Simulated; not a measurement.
Harmonic frequencies (cm⁻¹) at PBE0-D4/def2-TZVP from the program: 49, 107, 234, 314, 341, 398, 464, 546, 571, 658, 680, 874, 927, 989, 1178, 1349, 1842, 2178, 2186, 2531, 3854.

Each molecule was computed in one conformer, which needn't be the lowest.

(1) Which molecule is it?
A. `OB[SiH2][ZnH]`
B. `S/C=[N]/[GeH2][Cl]`
C. `B[O][Zn][SiH3]`
D. `B[O][AlH][NH2]`

## Answers

(1) A.

Wall-clock times of runs on species here: PBE0-D4/def2-TZVP vibrational analysis (4 runs), 92 s to 2.1 min each. They ran on 2 to 4 threads of AMD EPYC 7R13 or Arm Neoverse V1 (where recorded). Some shared hosts; development build.
